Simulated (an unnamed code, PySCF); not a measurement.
Here is a job for PySCF.
```python
from pyscf import gto, scf, dft

mol = gto.Mole()
mol.atom = '''
    C    -3.93813186    0.42639056   -0.18092036
    O    -2.66673274    0.37620914    0.39975709
    C    -1.67106276   -0.04251117   -0.51103363
    C    -0.30625530   -0.04512537    0.17319723
    O     0.62913748   -0.50248614   -0.75970812
    C     1.92040989   -0.78570668   -0.19492530
    C     2.73596814    0.41856462    0.40718386
    O     3.94841891    0.08901534    0.74170506
    H    -4.25123502   -0.56067449   -0.54990048
    H    -3.96872453    1.13338012   -1.02186076
    H    -4.62798104    0.75731419    0.59446895
    H    -1.89534388   -1.05535982   -0.88046116
    H    -1.63840267    0.63301139   -1.37882993
    H    -0.33803835   -0.70667956    1.05412469
    H    -0.07216048    0.96936563    0.52334192
    H     2.49653426   -1.20090522   -1.02455141
    H     1.81384710   -1.56113191    0.57912330
    H     2.65500603    1.24483778   -0.38776092
    H     2.09434067    0.81526367    1.27726250
'''
mol.basis = 'sto-3g'
mol.charge = -1
mol.verbose = 3
mol.build()

mf = dft.RKS(mol)
mf.xc = 'r2scan'
mf.grids.atom_grid = (99, 590)
mf.grids.prune = None
mf.kernel()
```

Task: Convert this to an input for the unnamed code.

Result: One answer among several that fit: 
Unnamed-code input:
```yaml
crystal:
  periodic: [false, false, false]
  atoms:
    - {symbol: C, position_ang: [-3.93813186, 0.42639056, -0.18092036]}
    - {symbol: O, position_ang: [-2.66673274, 0.37620914, 0.39975709]}
    - {symbol: C, position_ang: [-1.67106276, -0.04251117, -0.51103363]}
    - {symbol: C, position_ang: [-0.30625530, -0.04512537, 0.17319723]}
    - {symbol: O, position_ang: [0.62913748, -0.50248614, -0.75970812]}
    - {symbol: C, position_ang: [1.92040989, -0.78570668, -0.19492530]}
    - {symbol: C, position_ang: [2.73596814, 0.41856462, 0.40718386]}
    - {symbol: O, position_ang: [3.94841891, 0.08901534, 0.74170506]}
    - {symbol: H, position_ang: [-4.25123502, -0.56067449, -0.54990048]}
    - {symbol: H, position_ang: [-3.96872453, 1.13338012, -1.02186076]}
    - {symbol: H, position_ang: [-4.62798104, 0.75731419, 0.59446895]}
    - {symbol: H, position_ang: [-1.89534388, -1.05535982, -0.88046116]}
    - {symbol: H, position_ang: [-1.63840267, 0.63301139, -1.37882993]}
    - {symbol: H, position_ang: [-0.33803835, -0.70667956, 1.05412469]}
    - {symbol: H, position_ang: [-0.07216048, 0.96936563, 0.52334192]}
    - {symbol: H, position_ang: [2.49653426, -1.20090522, -1.02455141]}
    - {symbol: H, position_ang: [1.81384710, -1.56113191, 0.57912330]}
    - {symbol: H, position_ang: [2.65500603, 1.24483778, -0.38776092]}
    - {symbol: H, position_ang: [2.09434067, 0.81526367, 1.27726250]}
basis:
  gaussian:
    orbitals: STO-3G
hamiltonian:
  xc: r2scan
total_charge: -1
accuracy: high
```

Both were run: PySCF gave -416.897740 Eh and the unnamed code -416.897776 Eh, 0.037 mEh apart.
